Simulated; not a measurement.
Reactions of C$_{3}$H$_{6}$BrN (`CC(=N)CBr`).

Program: an electronic-structure code. Geometries: PBE0-D4/def2-TZVP. ΔE: electronic, gas phase. CCSD(T)/CBS is the MP2 limit (def2-TZVPP, def2-QZVPP) plus CCSD(T) − MP2 in def2-TZVPP, frozen cores. This one scheme is used for every species. Functionals use def2-TZVPP. For Br outer-core shells are correlated without core-valence functions, which leaves a few kJ/mol of doubt a bond. Scalar relativity is left out up to krypton. One conformer a species, not always the lowest.

```
                                 reaction  ωB97X-V (kJ/mol)  r2SCAN-D4 (kJ/mol)
     `CC(=N)CBr` + H–F → `CC(=N)CF` + HBr                18                  19
     `CC(=N)CBr` + HCl → `ClCBr` + `CC=N`                58                  58
       `CC(=N)CBr` + H₂ → `CC(C)=N` + HBr               -78                 -76
`CC(=N)CBr` + `OBS` → `CC(=N)SBO` + `CBr`                 8                  -2
`CC(=N)CBr` + CH₃NH₂ → `CNC(C)=N` + `CBr`               -41                 -46
```

Q: Give the CCSD(T)/CBS values in the same order. (Best estimate.)

A: Computed: 35, 61, -74, 8, -31 kJ/mol.

Largest T1 diagnostic: 0.014, for `CC(=N)SBO`.

Wall-clock times of runs on species here: PBE0-D4/def2-TZVP vibrational analysis (11 runs), 0.15 s to 4.8 min each. They ran on 2 to 4 threads of various AMD EPYC, Arm Neoverse and Intel Xeon processors (where recorded). Some shared hosts; development build.
